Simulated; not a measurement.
Dy, 66 electrons, occupied as [Kr] 4d10 4f10 5s2 5p5 6s2 5f1 (not the ground configuration). Calculated with a radial shooting solver on a logarithmic mesh with Libxc functionals: scalar-relativistic Kohn-Sham, LDA (Slater exchange, Perdew-Wang correlation), spin-polarised, spherical densities, finite nucleus; open shells are filled with parallel spins first (spin-orbit coupling, left out, can overturn this in heavy ions); Fermi nuclear charge, rms radius 5.2218 fm.

Radial electron density D(r) = 4 pi r^2 rho(r):

| r (bohr) | D(r) (e/bohr) | spin D(r) |
|---|---|---|
| 0.005299 | 49.20 | 0.000338 |
| 0.007535 | 67.93 | 0.00101 |
| 0.01071 | 83.41 | 0.00294 |
| 0.01523 | 88.38 | 0.00793 |
| 0.02166 | 82.00 | 0.0188 |
| 0.0308 | 79.09 | 0.0361 |
| 0.0438 | 97.14 | 0.0479 |
| 0.06227 | 117.5 | 0.0293 |
| 0.08855 | 103.4 | 0.00436 |
| 0.1259 | 89.48 | 0.131 |
| 0.179 | 104.7 | 0.583 |
| 0.2566 | 73.10 | 1.71 |
| 0.3649 | 46.15 | 3.84 |
| 0.5188 | 54.50 | 5.09 |
| 0.7377 | 32.11 | 4.12 |
| 1.049 | 14.83 | 2.95 |
| 1.492 | 7.865 | 1.62 |
| 2.121 | 2.638 | 0.451 |
| 3.016 | 1.054 | 0.0520 |
| 4.288 | 0.4561 | -0.00618 |
| 6.097 | 0.07775 | 0.00609 |
| 8.739 | 0.03090 | 0.0286 |
| 12.43 | 0.06740 | 0.0674 |
| 17.67 | 0.07077 | 0.0708 |
| 25.12 | 0.01610 | 0.0161 |
| 35.72 | 0.0004689 | 0.000469 |

D(r) has 5 maxima, at r = 0.0145, 0.0653, 0.182, 0.494, 15.2 bohr, and minima at 0.0280, 0.119, 0.353, 7.94 bohr, inside which lie 1.94, 11.14, 29.45, 65.04 electrons.

The run behind this took 0.24 s on one thread (processor not recorded).
